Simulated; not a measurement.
The gradient vanishes at this geometry of [PH3]+ (point group D3h).

```xyz
4

P      0.0000     0.0000     0.0000
H     -0.7048     0.0000     1.2207
H     -0.7048     0.0000    -1.2207
H      1.4095     0.0000     0.0000
```
Charge +1, spin multiplicity 2.

Question: Minimum or saddle, according to PBE/def2-TZVP, unrestricted as run?

Answer: First-order saddle, 570i cm⁻¹. Vibrational wavenumbers (cm⁻¹): 570i, 985, 985, 2409, 2500, 2500. The lowest imaginary mode moves mainly H2, H3, H4. Stepping along it and relaxing lowers the energy by 2.40 kcal/mol: the bonds are kept, in a shape that is pyramidal, angles summing to 340° (that point against this one: another conformation or arrangement), and the point group is then C3v (minimum). At the final point <S²> = 0.75.
